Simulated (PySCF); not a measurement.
Isomers of C7H12GaN, one conformer each; single-point electronic energies without zero-point terms and without any empirical dispersion term.

All values: PBE0/pcSseg-1 (PySCF, non-relativistic), each on one gas-phase PBE0-D3(BJ)/def2-SVP geometry that isn't relaxed in the solvent. The solvent is an IEF-PCM continuum (cavity from Bondi-type radii × 1.2). The model holds no explicit solvent molecules, cavitation or dispersion. Spin–orbit coupling is left out although an atom past zinc is present.

```
                              isomer  relative energy, gas (kcal/mol)  dipole (D)
`[CH3][Ga@@H-]([NH3+])[C]1=CC=CC=C1`                              0.0        4.75
            `Cc1ccc[n+]([GaH3-])c1C`                             11.7        6.73
          `C(c1cc[n+]([GaH3-])cc1)C`                             14.7        7.75
          `C[CH2][GaH2-][n+]1ccccc1`                             16.1        6.36
         `C[N@@H+]([GaH3-])c1ccccc1`                             22.4        4.51
         `CC#C[C@H]1CC[N]([GaH2])C1`                             56.6        2.25
      `C=C(C)[C@@H](C#CC)[NH][GaH2]`                             69.2        1.32
```

How do the relative energies look in tetrahydrofuran (ε = 7.426)?

| isomer | relative energy, solvent (kcal/mol) | E(solvent) − E(gas) (kcal/mol) | dipole in solvent (D) |
| --- | --- | --- | --- |
| `[CH3][Ga@@H-]([NH3+])[C]1=CC=CC=C1` | 0.0 | -9.3 | 5.74 |
| `Cc1ccc[n+]([GaH3-])c1C` | 14.4 | -6.6 | 8.26 |
| `C(c1cc[n+]([GaH3-])cc1)C` | 16.4 | -7.6 | 9.20 |
| `C[CH2][GaH2-][n+]1ccccc1` | 18.7 | -6.6 | 7.74 |
| `C[N@@H+]([GaH3-])c1ccccc1` | 23.6 | -8.1 | 5.33 |
| `CC#C[C@H]1CC[N]([GaH2])C1` | 61.9 | -3.9 | 2.75 |
| `C=C(C)[C@@H](C#CC)[NH][GaH2]` | 74.3 | -4.2 | 1.50 |

The order is unchanged. Conformers: `[CH3:1][Ga@@H-:2]([NH3+:3])[c:4]1[cH:5][cH:6][cH:7][cH:8][cH:9]1` with C1–Ga2–C4–C5 -11°; `[CH3:1][CH2:2][c:3]1[cH:4][cH:5][n+:6]([GaH3-:7])[cH:8][cH:9]1` with C1–C2–C3–C4 88°; `[CH3:1][CH2:2][GaH2-:3][n+:4]1[cH:5][cH:6][cH:7][cH:8][cH:9]1` with C1–C2–Ga3–N4 56°, C2–Ga3–N4–C5 84°; `[CH3:1][N@@H+:2]([GaH3-:3])[c:4]1[cH:5][cH:6][cH:7][cH:8][cH:9]1` with C1–N2–C4–C5 -40°; `[CH3:1][C:2]#[C:3][C@H:4]1[CH2:5][CH2:6][N:7]([GaH2:8])[CH2:9]1` with C6–N7–Ga8–H -24° and 170°, C3–C4–C5–C6 88°, C4–C5–C6–N7 -1°, C5–C6–N7–Ga8 -94°, C6–N7–C9–C4 -48°; `[CH2:1]=[C:2]([CH3:3])[C@@H:4]([C:5]#[C:6][CH3:7])[NH:8][GaH2:9]` with C1–C2–C4–C5 -117°, C2–C4–N8–Ga9 -117°. `[CH3][Ga@@H-]([NH3+])[C]1=CC=CC=C1` gains most from the continuum, while `C(c1cc[n+]([GaH3-])cc1)C` has the largest gas-phase dipole. The gains span 5.4 kcal/mol, the gas-phase energies 69.2 kcal/mol.

Run times: 14 timed runs behind this (PBE0/pcSseg-1 NMR shielding; inputs of 21 atoms) took 41 s to 2.3 min of wall time each (median 57 s), on one thread of various Arm Neoverse processors. The hosts were shared with other jobs, which can slow a run.
